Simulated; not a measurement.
Final energies of CuH in kcal/mol relative to the state "singlet", each level at its own relaxed geometry (unnamed code in def2-TZVP; correlated levels with the program's default frozen cores; open shells unrestricted; singlets unrestricted at r2SCANh, unrestricted at CAM-B3LYP, restricted at MP2). Multiplicity 5 is not shown (unconverged, doubtful, dissociated or too high). A few starts can't show that the lowest structure is among them.

The multiplicity alone is fixed; the levels may sit in different spatial states of the open shells. CCSD(T) was run as well and is left out as doubtful (T1 = 0.069).

MP2 started from a stationary point reached with r2SCANh/def2-TZVP, and so inherits that basin.

The structure taken as zero, at frozen-core MP2/def2-TZVP:

```xyz
2

Cu     0.3798     0.1219    -0.6036
H     -0.3798    -0.1219     0.6036
```
Charge 0, spin multiplicity 1.

| state | ends at MP2 as | r2SCANh | CAM-B3LYP | MP2 |
|---|---|---|---|---|
| singlet | bonds of the start (C∞v) | 0.0 | 0.0 | 0.0 |
| triplet | bonds of the start (C∞v) | 50.3 | 56.0 | [?] |

Estimate the withheld MP2 energies.


- triplet, MP2: 95.6

Frozen core orbitals: 5, fewer than the noble-gas cores hold.
